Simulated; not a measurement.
Basis sets compared for MoCpCl2(py) (C10H10Cl2MoN). Total charge 0; quartet. Geometry r2SCAN-D4/def2-SVP. The program on 2 threads of AMD EPYC 7R13 on a shared host and a share (18 GiB) of an NVIDIA H100 80GB HBM3; times are rough, and most runs start from earlier orbitals.

```xyz
24

Mo    1.181    0.094   -0.760
C     0.467   -2.117   -0.538
C     1.881   -2.106   -0.374
C     2.461   -1.669   -1.609
C     1.401   -1.422   -2.527
C     0.162   -1.703   -1.875
H    -0.262   -2.394    0.226
H     2.428   -2.357    0.536
H     3.525   -1.525   -1.801
H     1.512   -1.041   -3.543
H    -0.831   -1.617   -2.318
Cl    0.855    1.940   -2.230
Cl    2.813    1.081    0.669
N    -0.392    0.891    0.532
C    -0.267    0.860    1.877
C    -1.306    1.236    2.724
C    -2.516    1.664    2.170
C    -2.634    1.713    0.779
C    -1.552    1.326   -0.007
H     0.711    0.548    2.255
H    -1.157    1.197    3.806
H    -3.349    1.963    2.812
H    -3.552    2.058    0.296
H    -1.577    1.378   -1.099
```

In the def2 sets Mo takes a core potential; there is no spin–orbit coupling. Single mean-field runs in def2-TZVP are fitted with def2-universal-jkfit.

Binding counts from free atoms (Mo septet, C triplet, H doublet, Cl doublet, N quartet) in the same basis, without a counterpoise term.

```json
{"level": "PBE-D4/def2-SVP", "functions": "271", "energy (Eh)": "-1429.0801", "HOMO (eV)": "-3.81", "LUMO (eV)": "-3.16", "binding per atom (eV)": "5.01", "wall time": "14 s"}
{"level": "PBE0-D4/def2-SVP", "functions": "271", "energy (Eh)": "-1429.1605", "HOMO (eV)": "-5.21", "LUMO (eV)": "-2.28", "binding per atom (eV)": "4.89", "wall time": "15 s"}
```

Question: Estimate the rows for PBE-D4/def2-TZVP (with forces), PBE0-D4/def2-TZVP.

Answer: 
```json
{"level": "PBE-D4/def2-TZVP (with forces)", "functions": "515", "energy (Eh)": "-1429.8873", "HOMO (eV)": "-3.94", "LUMO (eV)": "-3.26", "binding per atom (eV)": "4.94", "wall time": "14 s"}
{"level": "PBE0-D4/def2-TZVP", "functions": "515", "energy (Eh)": "-1429.9598", "HOMO (eV)": "-5.29", "LUMO (eV)": "-2.34", "binding per atom (eV)": "4.82", "wall time": "15 s"}
```
